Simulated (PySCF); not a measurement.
## Radial density of Am⁷⁴⁺ (americium, charge +74)

M06-L, [Ar] 3d3, high-spin 4F determinant. Calculation: PySCF 2.14, in an uncontracted even-tempered set (17 s from 25 bohr⁻², ratio 2.5; 13 p from 32 bohr⁻², ratio 2.5; 7 d from 32 bohr⁻², ratio 2.5; 4 f from 120 bohr⁻², ratio 2.7; 3 g from 170 bohr⁻², ratio 2.7); scalar relativity by spin-free X2C-1e.

```tsv
r (bohr)	4πr²ρ (e/bohr)	4πr²(ρα − ρβ)
0.0108	134.2	0.0112
0.0181	119.8	0.1644
0.0304	164.4	1.5288
0.0512	148.7	8.8928
0.0861	88.17	24.3563
0.145	87.29	18.7787
0.244	8.765	1.7079
0.410	0.03552	0.0087
```

Densities and radii are taken from the X2C orbitals without a picture-change correction, which distorts them close to the nucleus.

Spin-orbit coupling is strong in this species (close to jj coupling), so the high-spin LS determinant is a model state, not a physical level.
